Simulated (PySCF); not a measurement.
The same groups moved round the core (pyridine hydroxy+boryl). All species are isolated molecules in the gas phase. One relaxed conformer stands for each flexible species; it need not be the lowest. Strings in code marks are SMILES.

All values below come from TPSSh-D3(BJ)/def2-TZVP // B3LYP-D3(BJ)/def2-SVP (PySCF). All candidates: neutral, multiplicity 1. Delta-SCF ions had no search for a lower state. Excitations are Tamm–Dancoff values on a coarser integration grid. The basis has no diffuse functions, so Rydberg states are missing or too high.

```json
{
 "vertical ionisation energy (Delta-SCF)": "9.26 eV",
 "LUMO": "-2.50 eV",
 "T1 excitation (TDA)": "3.54 eV"
}
```

Problem. Name which member has these values.
A. `Bc1cccnc1O`
B. `Bc1cnccc1O`
C. `Bc1cccc(O)n1`
D. `Bc1ccc(O)cn1`

Solution. B, `Bc1cnccc1O`. The others give `Bc1cccnc1O`: 8.96 eV, -2.55 eV, 3.10 eV; `Bc1ccc(O)cn1`: 9.13 eV, -2.40 eV, 3.16 eV; `Bc1cccc(O)n1`: 8.94 eV, -2.72 eV, 2.86 eV
